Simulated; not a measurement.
Values are calculated unless marked as measured or tabulated.
Gd III, configuration [Xe] 4f7 5d1. Level of theory: scalar-relativistic Kohn-Sham, SCAN, spin-polarised, spherical densities, finite nucleus; open shells are filled with parallel spins first (spin-orbit coupling, left out, can overturn this in heavy ions); meta-GGA in the generalised Kohn-Sham scheme; Fermi nuclear charge, rms radius 5.1569 fm (a radial shooting solver on a logarithmic mesh with Libxc functionals).

Normalised radial functions P(r) = r R(r), r in bohr:

r	5p up
0.0009058	0.0008
0.001218	0.0014
0.001637	0.0023
0.002184	0.0037
0.002936	0.0061
0.003947	0.0101
0.005307	0.0166
0.007078	0.0266
0.009517	0.0425
0.01279	0.0662
0.01707	0.0985
0.02294	0.1406
0.03085	0.1860
0.04114	0.2180
0.05531	0.2108
0.07437	0.1299
0.09999	-0.0362
0.1334	-0.2274
0.1793	-0.3193
0.2411	-0.1643
0.3215	0.1923
0.4323	0.4698
0.5812	0.3214
0.7751	-0.2151
1.042	-0.7642
1.401	-0.9281
1.884	-0.7063
2.512	-0.3704
3.378	-0.1212
4.542	-0.0226
6.057	-0.0022
8.144	-0.0001

5p up: eigenvalue -42.132 eV, 3 radial nodes at r = 0.0946, 0.278, 0.700 bohr, <r> = 1.54 bohr, 90 % of the charge inside 2.26 bohr.

Empty levels of this run are not shown, since the potential may be unsettled where no density lies.

Cost: the run behind this took 0.3 s of wall time on one thread (processor not recorded).
